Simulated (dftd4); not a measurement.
C3H9O2Si, charge -1, singlet, at a GFN2-xTB geometry (a state made from the parent by changing its charge); D4 for b3lyp (dftd4).

The dftd4 input:
```
$ dftd4 mol.xyz --func b3lyp --charge -1 --json dftd4.json --noedisp

# file mol.xyz
15

C      2.46842346     0.30477657     0.59119244
C      1.60192143     0.33709671    -0.66871802
O      0.34021329     0.81336480    -0.42774031
Si    -0.75926394    -0.26152185     0.29288622
C     -2.40721014     0.60949017    -0.10839282
O     -0.60552491    -1.73516665    -0.12118654
H      2.01365806    -0.38414541     1.29593960
H      3.48071133    -0.02387669     0.35682533
H      2.50533093     1.29449392     1.04310792
H      1.55114720    -0.68440977    -1.07387705
H      2.08005575     0.98685192    -1.42442120
H     -0.57932770     0.03223762     1.75778108
H     -3.19146877     0.13585944     0.47872011
H     -2.67694303     0.50066257    -1.15560617
H     -2.40978391     1.66986662     0.12804844
```

Output, abridged:

```
                    ____  _____ _____     ____  _  _
      -------------|  _ \|  ___|_   _|---|  _ \| || |------------
     |             | | | | |_    | | ___ | | | | || |_           |
     |             | |_| |  _|   | ||___|| |_| |__   _|          |
     |             |____/|_|     |_|     |____/   |_|            |
     |             ===================================           |
     |            E. Caldeweyher, S. Ehlert & S. Grimme          |
     |          Mulliken Center for Theoretical Chemistry        |
     |                    University of Bonn                     |
      -----------------------------------------------------------

Rational (Becke-Johnson) damping: b3lyp-D4-ATM
---------------------
  s6         1.0000
  s8         2.0293
  s9         1.0000
  a1         0.4087
  a2         4.5381
 alp        16.0000
--------------------

Dispersion energy:      -2.0794639637542E-02 Eh

[Info] JSON dump of results written to 'dftd4.json'
```
